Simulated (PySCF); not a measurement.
Vertical excitations of a molecule C₂H₆F₂OSi from TDDFT-B3LYP/def2-SVPD run with PySCF, as energy in eV (oscillator strength): 7.94 (0.000), 8.46 (0.043), 8.48 (0.011), 8.65 (0.032), 8.70 (0.002), 8.96 (0.005), 9.16 (0.013), 9.20 (0.022), 9.38 (0.025), 9.43 (0.028). Lowest triplet (TDA): 7.77 eV. Geometry optimised at ωB97X-D3(BJ)/def2-SVP. Other conformers were not sampled.

### Question
Pick the molecule that these values belong to.
A) CCO[SiH](F)F
B) C[Si](F)(F)CO
C) O[SiH](CF)CF
D) O[C@H]([SiH3])C(F)F

### Answer
A, CCO[SiH](F)F
